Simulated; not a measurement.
Relaxation path of C2H5FSi (intended: SMILES C=C(F)[SiH3]) (every atom displaced at random, sigma 0.10 A; pre-relaxed with B3LYP (VWN5)/def2-TZVP). Calculation: frozen-core MP2/def2-TZVP, restricted.

```xyz
9

C     -1.4449    -0.4010    -0.5236
C     -0.5344    -0.0856     0.3855
F     -0.9136    -0.0335     1.7001
Si     1.2839     0.3186     0.1173
H     -1.1713    -0.4490    -1.5680
H     -2.4707    -0.6157    -0.2488
H      1.5592     0.2275    -1.3337
H      2.1237    -0.6468     0.8616
H      1.5681     1.6855     0.6097
```
Charge 0, spin multiplicity 1.

Energy above the end point at the optimiser's evaluations (trial steps that it rejected included):

```
evaluation | kcal/mol
        1 | ############################## 0.08
        2 | ####### 0.02
        3 | # 0.00
        4 | # 0.00
        5 |  0.00
        6 |  0.00
        7 |  0.00
        8 |  0.00
```

Distances along the way (Å):

```csv
evaluation,C1–C2,C2–F3,Si4–H8
1,1.32,1.37,1.48
2,1.33,1.37,1.48
3,1.33,1.36,1.48
5,1.33,1.36,1.48
6,1.33,1.36,1.48
8,1.33,1.36,1.48
```

Outcome: the intended bonds are there; minimum (Cs).
